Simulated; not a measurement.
The numbers below are computed, except where a source is named.
Species: Cl4+. Configuration: [Ne] 3s2 3p1. Level of theory: Dirac Kohn-Sham, PBEsol, spin-unpolarised, spherical densities, finite nucleus; open shells are shared between the two j in proportion to 2j + 1; Fermi nuclear charge, rms radius 3.3654 fm (a radial shooting solver on a logarithmic mesh with Libxc functionals).

Radial electron density D(r) = 4 pi r^2 rho(r):

r (bohr),D(r) (e/bohr)
0.007543,1.849
0.009589,2.778
0.01209,4.043
0.01525,5.757
0.01939,8.057
0.02445,10.76
0.03083,13.75
0.0392,16.74
0.04943,18.89
0.06234,19.67
0.07925,18.64
0.09995,16.28
0.126,13.89
0.1602,13.17
0.2021,14.95
0.2548,17.88
0.324,19.20
0.4086,16.75
0.5152,11.37
0.655,5.958
0.826,3.319
1.042,2.885
1.324,2.683
1.67,1.752
2.106,0.7026
2.677,0.1523
3.377,0.01788
4.258,0.0009427

D(r) has 3 maxima, at r = 0.0618, 0.316, 1.08 bohr, and minima at 0.152, 1.03 bohr, inside which lie 2.17, 10.62 electrons.

The run behind this needed 0.05 s of wall time on one thread (processor not recorded).
